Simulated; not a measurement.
beryllium atom (Be), singlet; SVWN5/def2-SVP.

Starting point, a job that works:

The program was given this input:
Input:
```yaml
crystal:
  periodic: [false, false, false]
  atoms:
    - {symbol: Be, position_ang: [0.00000000, 0.00000000, 0.00000000]}
basis:
  gaussian:
    orbitals: def2-SVP
hamiltonian:
  xc: {name: SVWN5}
```

It converges to -14.42836 Eh.

Edit:
```diff
   xc: {name: SVWN5}
+magnetization: {spin_polarized: true, initial_magnetization: 1}
```

Problem. What does the program do after this edit?

Solution. initial_magnetization was given the multiplicity, not the unpaired electrons. The program stops before any SCF cycle: `Error: a molecule whose nuclei and cores have a total charge of 4 cannot have a net charge of 0 together with 1 unpaired electrons`.

Edit:
```diff
 crystal:
-  periodic: [false, false, false]
   atoms:
```

Problem. What does the program do after this edit?

Solution. periodic was left out. The program stops before any SCF cycle: `Error: YAML parse error: error: line 2 column 3: crystal: missing field 'lattice' (a structure is typed as 'lattice' and 'atoms', a molecule's as 'atoms' in Å alone, or read from a run's directory, 'checkpoint')`.

Edit:
```diff
   xc: {name: SVWN5}
+total_charge: 1
```

Problem. Predict the outcome of the edited job.

Solution. The charge was typed as 1. The run ends without an error, but with the wrong result: -14.09899 Eh against -14.42836 Eh for the correct input (206.7 kcal/mol). Signs: <S^2> 0.75 in place of 0.00.

Edit:
Input:
```diff
 hamiltonian:
-  xc: {name: SVWN5}
+  xc: {name: SWN5}
```

Problem. What does the program do after this edit?

Solution. The functional is misspelt as SWN5. The program stops before any SCF cycle: `Error: YAML parse error: error: line 9 column 7: hamiltonian.xc: no functional is named "SWN5"; the names, which are not case-sensitive, are SVWN5, SPW92, PBE, PBE0, PBEsol, revPBE, revPBE0, RPBE, rPW86-PBE, HSE06, wPBEh, LC-wPBE, HISS, HF, BLYP, B3LYP, B3LYP5`.
